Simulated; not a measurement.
Basis sets compared for cis-[VBr2(ox)2]2- (VC4Br2O8²⁻). Total charge -2; doublet. Geometry PBE-D4/def2-SVP. The program on 2 threads of AMD EPYC 7R13 on a shared host and a share (18 GiB) of an NVIDIA H100 80GB HBM3; times are rough, and most runs start from earlier orbitals.

```xyz
15

Br   -1.398    1.557    2.522
Br   -1.974    2.430   -0.969
C    -0.244   -1.952    1.169
C    -1.654   -1.883    0.475
C     1.925    1.563   -0.600
C     1.412    0.569   -1.707
O     0.321   -0.780    1.168
O     0.195   -3.002    1.632
O    -2.403   -2.841    0.356
O    -1.899   -0.650    0.066
O     1.009    1.702    0.344
O     3.010    2.123   -0.636
O     2.098    0.290   -2.688
O     0.219    0.140   -1.417
V    -0.620    0.732    0.285
```

Single mean-field runs in def2-TZVP are fitted with def2-universal-jkfit. A multiply charged anion in the gas phase is held together partly by the finite basis. At PBE-D4/def2-SVP, PBE-D4/def2-TZVP the highest occupied level of the charge -2 doublet lies above zero (up to 2.21 eV). The electron is either unbound and held by the finite basis, or the level is raised by self-interaction error.

| level | functions | energy (Eh) | HOMO (eV) | LUMO (eV) | wall time |
| --- | --- | --- | --- | --- | --- |
| PBE-D4/def2-SVP | 263 | -6843.8909 | 2.21 | 2.57 | 25 s |
| PBE0-D4/def2-SVP | 263 | -6844.0098 | -0.28 | 2.87 | 81 s |

Problem. Estimate the rows for PBE-D4/def2-TZVP (with forces), PBE0-D4/def2-TZVP.

Solution. 
```
                         level  functions  energy (Eh)  HOMO (eV)  LUMO (eV)  wall time
PBE-D4/def2-TZVP (with forces)        513   -6845.5331       1.75       2.12        9 s
             PBE0-D4/def2-TZVP        513   -6845.6481      -0.72       2.65        8 s
```
